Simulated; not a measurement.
Species: 2,6-lutidine, C$_{7}$H$_{9}$N (charge 0, singlet). 
Geometry from a B3LYP-D3(BJ)/def2-TZVP optimisation:
SMILES: Cc1cccc(C)n1
```xyz
17

C     -2.4249    -1.0348     0.2028
C     -1.1566    -0.2538     0.0105
C     -1.1695     1.0580    -0.4622
C      0.0365     1.7237    -0.6174
C      1.2145     1.0660    -0.2986
C      1.1460    -0.2460     0.1685
C      2.3814    -1.0185     0.5326
N     -0.0187    -0.8831     0.3163
H     -3.3036    -0.4504    -0.0687
H     -2.5190    -1.3487     1.2440
H     -2.4039    -1.9416    -0.4044
H     -2.1071     1.5416    -0.7016
H      0.0581     2.7429    -0.9824
H      2.1728     1.5560    -0.4079
H      2.3345    -1.3323     1.5770
H      3.2849    -0.4281     0.3833
H      2.4496    -1.9252    -0.0714
```
Charge 0, spin multiplicity 1.

Property: atomisation energy (electronic, to ground-state atoms), in kcal/mol. Valence correlation only, unless marked. Open shells are spin-unrestricted. Spin-orbit coupling is left out. No relativistic terms. The coupled-cluster limit lacks core correlation, which all-electron functionals hold. Basis-set limits of correlation are two-point, X^-3; Hartree-Fock from the larger set. [CCSD(T)-MP2]/basis is that difference in the basis named.

```csv
level,program,atomisation energy (kcal/mol)
HF/6-31G,unnamed code,1274.3
```

Problem. Predict the RI-MP2/CBS(aug-cc-pVTZ,aug-cc-pVQZ)+[CCSD(T)-MP2]/aug-cc-pVTZ result.

Solution. 1831.3 kcal/mol, so HF/6-31G differs from it by -557.0 kcal/mol.
